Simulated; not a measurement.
Gas-phase electronic energies from the program, PBE0-D4/def2-TZVP geometries. CCSD(T)/CBS is the MP2 limit (def2-TZVPP, def2-QZVPP) plus CCSD(T) − MP2 in def2-TZVPP, frozen cores. This one scheme is used for every species. DFT in def2-TZVPP. One conformer a species, not always the lowest.

Consider the ligand exchange at the Si–N bond: `C[SiH](N)S` + HCl → `C[SiH](S)Cl` + NH₃.

`C[SiH](N)S`:

Z-matrix (Å, degrees):
```
C
Si 1 1.860
H 1 1.092 2 110.3
H 1 1.094 2 111.0 3 119.5
H 1 1.092 2 110.7 3 -119.8
N 2 1.709 1 107.8 3 178.2
S 2 2.146 1 113.8 3 61.9
H 2 1.493 1 109.0 3 -55.1
H 6 1.006 2 121.8 1 -176.0
H 6 1.006 2 121.3 1 30.1
H 7 1.343 2 94.1 1 -95.6
```

HCl:

Cartesian coordinates in Å:
```
Cl -0.613 0.173 0.061
H 0.613 -0.173 -0.061
```

`C[SiH](S)Cl`:

```xyz
9

C     1.041    0.305    0.484
Si   -0.502   -0.610    0.011
S    -2.124    0.693   -0.431
Cl   -0.048   -1.822   -1.594
H     0.851    0.935    1.356
H     1.379    0.941   -0.338
H     1.840   -0.400    0.722
H    -1.015   -1.480    1.093
H    -1.423    1.437   -1.304
```

NH₃:

Z-matrix (Å, degrees):
```
N
H 1 1.013
H 1 1.013 2 107.1
H 1 1.013 2 107.1 3 -114.5
```

```csv
level,ΔE (kcal/mol)
B2PLYP,-11.7
MP2/def2-QZVPP,-12.3
```

What does CCSD(T)/CBS give? (Best estimate.)

The calculation gave: -11.8 kcal/mol. The listed levels differ from it by 0.1, -0.5 kcal/mol.

Largest T1 diagnostic among the species: 0.010.

CCSD(T)/CBS has its own doubt, a few kJ/mol and more with outer-core shells, so smaller differences from it don't rank the levels.

Wall-clock times of runs on species here (2 to 11 atoms): PBE0-D4/def2-TZVPP single point (4 runs), 0.2 to 4.5 s each on 2 to 4 threads; PBE0-D4/def2-TZVP vibrational analysis (3 runs), 1.5 s to 2.1 min each on 2 threads; PBE0-D4/def2-TZVP relaxation (4 runs), 0.65 to 31 s each on 2 to 4 threads; CCSD(T)/def2-TZVPP single point (4 runs), 0.25 to 71 s each on 2 to 4 threads. They ran on AMD EPYC 7R13 or Arm Neoverse V2 (where recorded). Some hosts were shared, and the program was a development build.
